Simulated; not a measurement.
Molecule: C₄H₅ (charge 0, doublet). It need not be the lowest isomer of its formula. 
Geometry from a B3LYP-D3(BJ)/def2-TZVP optimisation:
SMILES: [CH2]C1=CC1
```xyz
9

C      1.5995     0.1515    -0.1537
C      0.2550     0.0828     0.0121
C     -0.9022     0.5682     0.4947
C     -0.9983    -0.6972    -0.2803
H      2.1338    -0.6062    -0.7095
H      2.1689     0.9695     0.2686
H     -1.4378     1.3190     1.0464
H     -1.1757    -1.6355     0.2450
H     -1.4136    -0.6788    -1.2877
```
Charge 0, spin multiplicity 2.

Property: atomisation energy (electronic, to ground-state atoms), in eV. Cores are frozen in the correlated levels unless marked. Open shells are spin-unrestricted. Spin-orbit coupling is left out. No relativistic terms. The coupled-cluster limit lacks core correlation, which all-electron functionals hold. CBS(X,Y): correlation extrapolated as X^-3; Hartree-Fock from the larger set. The bracket is a focal-point correction in the basis named.

```tsv
level	program	atomisation energy (eV)
HF/6-31G*	unnamed code	28.53
HF/aug-cc-pVDZ	unnamed code	28.09
```

Question: Estimate the value at RI-MP2/CBS(aug-cc-pVTZ,aug-cc-pVQZ)+[CCSD(T)-MP2]/aug-cc-pVTZ as computed with an electronic-structure code.

Answer: 38.33 eV, so HF/aug-cc-pVDZ differs from it by -10.24 eV.
